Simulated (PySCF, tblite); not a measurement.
Isomers of C4H11NSi2. All values are computed: GFN2-xTB (tblite) harmonic vibrations without scaling, gas phase. Against measured fundamentals such values can be off by several per cent, at times by over 20. Modes of hydrogen on silicon can be 10 to 20 % off. One conformer each.

Electronic energies: PBE0/pcSseg-1 single points on the GFN2-xTB geometries (PySCF, gas phase).

```json
{"SMILES": "CCC[SiH2][SiH2]C#N", "electronic energy, lowest = 0 (kJ/mol)": "85.5"}
{"SMILES": "C=N/C(=C\\[SiH3])C[SiH3]", "electronic energy, lowest = 0 (kJ/mol)": "228.5"}
{"SMILES": "C=CC(=C)N([SiH3])[SiH3]", "electronic energy, lowest = 0 (kJ/mol)": "145.0"}
{"SMILES": "C/N=C/[SiH]1C[SiH2]C1", "electronic energy, lowest = 0 (kJ/mol)": "124.0"}
{"SMILES": "C=CN1[SiH2]CC[SiH2]1", "electronic energy, lowest = 0 (kJ/mol)": "0.0"}
{"SMILES": "C[C@H](C#N)C([SiH3])[SiH3]", "electronic energy, lowest = 0 (kJ/mol)": "151.9"}
```

Q: How do GFN2-xTB zero-point energies change the relative energies?

A: 
```csv
SMILES,ZPE (kJ/mol),of it from modes above 1550 cm⁻¹,electronic (kJ/mol),"with ZPE, lowest = 0 (kJ/mol)",lowest mode (cm⁻¹),rings
C=CN1[SiH2]CC[SiH2]1,356.6,190.5,0.0,0.0,74,1
CCC[SiH2][SiH2]C#N,351.5,192.1,85.5,80.4,7,0
C/N=C/[SiH]1C[SiH2]C1,352.5,191.6,124.0,120.0,27,1
C=CC(=C)N([SiH3])[SiH3],335.4,193.7,145.0,123.9,50,0
C[C@H](C#N)C([SiH3])[SiH3],338.7,184.8,151.9,134.0,54,0
C=N/C(=C\[SiH3])C[SiH3],333.0,190.0,228.5,204.9,22,0
```

The zero-point energies span 23.6 kJ/mol, from `C=N/C(=C\[SiH3])C[SiH3]` to `C=CN1[SiH2]CC[SiH2]1`. The order is unchanged.

Q: And how do the electronic energies of GFN2-xTB itself compare?

A: `C=CN1[SiH2]CC[SiH2]1` 0.0; `CCC[SiH2][SiH2]C#N` 222.9; `C/N=C/[SiH]1C[SiH2]C1` 264.1; `C=CC(=C)N([SiH3])[SiH3]` 50.3; `C[C@H](C#N)C([SiH3])[SiH3]` 164.5; `C=N/C(=C\[SiH3])C[SiH3]` 196.6 kJ/mol, lowest = 0. Against the energies above, taken from the same isomer `C=CN1[SiH2]CC[SiH2]1`, the largest difference is 140.1 kJ/mol.

Q: What do entropy and thermal enthalpy add at 298.15 K and 1 bar (rigid rotor, harmonic oscillator, one conformer each)?

A: 
```csv
SMILES,point group,symmetry number,S (J/(mol K)),H − H(0) (kJ/mol),ZPE + H − H(0) − TS (kJ/mol)
C=CN1[SiH2]CC[SiH2]1,C1,1,388.1,27.01,267.9
C/N=C/[SiH]1C[SiH2]C1,C1,1,424.1,29.84,255.9
C=CC(=C)N([SiH3])[SiH3],C1,1,417.9,30.63,241.5
C[C@H](C#N)C([SiH3])[SiH3],C1,1,422.1,31.21,244.0
```

Not tabulated: `CCC[SiH2][SiH2]C#N` (lowest mode only 6 cm⁻¹); `C=N/C(=C\[SiH3])C[SiH3]` (lowest mode only 22 cm⁻¹).

Wall-clock times with 18 atoms in the input: PBE0/pcSseg-1 NMR shielding in PySCF (6 runs), 25 to 70 s each. They ran on one thread of various AMD EPYC, Arm Neoverse and Intel Xeon processors. The times give a sense of scale. The hosts were shared with other jobs, which can slow a run.
